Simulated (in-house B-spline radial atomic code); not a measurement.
A calculation on Rf⁶⁺ (with a hole in an inner shell): its settings, and results tabulated from the run. Level of theory: Dirac-Hartree-Fock, average of the jj configuration, Fermi nucleus of rms radius 5.95324 fm; calculated with a B-spline radial code for spherical atoms.

In the input, a minus or plus after the letter marks the j = l - 1/2 or j = l + 1/2 subshell.

Command:
```bash
python run_scf.py task.json out
```
Settings (nuclear radius in fm, mass in u):
```
Z                104
configuration    1s2 2s2 2p6 3s2 3p6 3d10 4s2 4p6 4d10 4f14 5s2 5p-2 5p+2 5d10 5f14 6s2 6p6
hamiltonian      dirac
method           hf
spin_polarised   False
nucleus          fermi
rms_radius       5.95324
atomic_mass      267.12179
speed_of_light   137.035999084
```

Output (hartree, bohr):
```
 radial grid: 68 intervals, B-splines of order 8, outer radius 28.6567 bohr

 iter        energy (Eh)    residual
    1      -38618.551642    2.93e+00
    2      -38646.196204    1.16e+00
    3      -38660.646068    2.73e-01
    4      -38661.483185    8.54e-02
    5      -38661.561528    2.29e-02
    6      -38661.569631    7.83e-03
    7      -38661.570805    9.54e-04
    8      -38661.570833    2.98e-04
    9      -38661.570834    7.47e-06
   10      -38661.570834    8.11e-07

 total energy                    -38661.57083
 kinetic                           51249.7478
 electron-nucleus                -103149.3703
 electron-electron                 13238.0517

 first-order corrections (not in the total)
   Gaunt                            66.3063
   retardation                      -6.8493
   frequency dependence             -1.8043
   self-energy                      59.2523
   Uehling                         -18.2413
   Wichmann-Kroll                    1.0963
   recoil                            0.0417

 orbital      occ     eigenvalue          <r>       <r^2>       <1/r>       <r^4>     <1/r^2>       r_max    small
 1s1/2      2.000     -5812.7507    0.0112444  0.00018132     155.766 9.88967e-08     74133.2    0.006359  1.71e-01
 2s1/2      2.000     -1151.2056    0.0462359  0.00261085     40.6566 1.24938e-05     13355.5     0.03976  4.13e-02
 2p1/2      2.000     -1114.7651    0.0366782   0.0017408     40.7571 6.83588e-06     4537.12     0.02718  4.17e-02
 2p3/2      4.000      -850.1860    0.0486529  0.00289056     26.2996 1.65169e-05     955.296     0.03778  3.31e-02
 3s1/2      2.000      -307.7416     0.121311   0.0170265     14.5199 0.000444321     3227.44      0.1132  1.44e-02
 3p1/2      2.000      -290.9076     0.113076    0.015083     14.4533 0.000367701     1153.97      0.1039  1.44e-02
 3p3/2      4.000      -227.4897     0.134388   0.0210526      10.619 0.000696493     247.845      0.1246  1.19e-02
 3d3/2      4.000      -201.6901     0.115182   0.0155858     10.5023 0.000428824     139.986     0.09493  1.18e-02
 3d5/2      6.000      -189.9788     0.121212   0.0171333     9.84164 0.000508553      119.21      0.1002  1.12e-02
 4s1/2      2.000       -88.2369     0.261164    0.077176     6.20301  0.00851088     913.439       0.251  5.46e-03
 4p1/2      2.000       -80.3011     0.257645   0.0757444     6.10197  0.00838502     325.437       0.246  5.37e-03
 4p3/2      4.000       -62.5526     0.296883    0.100209     4.81949   0.0145672     72.1269       0.284  4.45e-03
 4d3/2      4.000       -50.1768     0.289434   0.0965036     4.64823   0.0142039     39.6432      0.2704  4.23e-03
 4d5/2      6.000       -47.0799     0.300423    0.103728     4.41508   0.0163303     33.8984      0.2809  4.02e-03
 4f5/2      6.000       -30.7512     0.281568   0.0917503     4.17731   0.0143631     20.9584      0.2328  3.65e-03
 4f7/2      8.000       -29.8774     0.286712    0.094966     4.09061   0.0153123      19.994      0.2373  3.56e-03
 5s1/2      2.000       -23.8699     0.526817    0.310402     2.82333    0.134193     256.614      0.5067  1.93e-03
 5p1/2      2.000       -20.5889     0.540972    0.328757     2.70736    0.153114      87.766      0.5155  1.82e-03
 5p3/2      2.000       -15.8766     0.622479    0.435778      2.2191    0.273012     19.7151       0.589  1.47e-03
 5d3/2      4.000       -10.7519     0.668704    0.507141     2.01223    0.382283     9.88186      0.6168  1.25e-03
 5d5/2      6.000        -9.9138     0.696348    0.549707     1.91277    0.449921     8.37295      0.6401  1.16e-03
 5f5/2      6.000        -4.1160     0.853087    0.850134     1.52103     1.23906     3.89142      0.7164  7.74e-04
 5f7/2      8.000        -3.9509     0.876426    0.898135     1.47735     1.39089     3.64013      0.7319  7.36e-04
 6s1/2      2.000        -6.1721      1.11576     1.38682     1.22414     2.70583     57.5482       1.038  5.22e-04
 6p1/2      2.000        -4.9368      1.19413     1.59378     1.13544      3.6246     18.6024         1.1  4.63e-04
 6p3/2      4.000        -3.9399      1.39601     2.17656    0.939475     6.74444     4.13625       1.285  3.50e-04
```

Cost of the run: 1.5 s on 1 thread of Arm Neoverse V1 (shared host).

For the Dirac Hamiltonian the kinetic term is c α·p + (β - 1)c².
